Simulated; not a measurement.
Values are calculated unless marked as measured or tabulated.
Removal energies from the neptunium ion Np6+, [Rn] 5f1, by Delta-SCF beside the eigenvalue of the level emptied. Level of theory: scalar-relativistic Kohn-Sham, PBE, spin-polarised, spherical densities, finite nucleus; Fermi nuclear charge, rms radius of each element as measured or else 0.836 A^(1/3) + 0.57 fm (a radial shooting solver on a logarithmic mesh with Libxc functionals). Open shells are filled with parallel spins first.

removed from	final configuration	Delta-SCF (eV)	-eigenvalue (eV)
5f	[Rn]	83.178	74.443
6p	[Hg] 5f1 6p5	94.156	87.637
6s	[Xe] 4f14 5d10 5f1 6s1 6p6	124.84	117.38
5d	[Xe] 4f14 5d9 5f1 6s2 6p6	189.70	179.11

Time and hardware: 5 timed runs behind this took 0.37 to 0.39 s of wall time each (median 0.39 s), on one thread (processor not recorded).
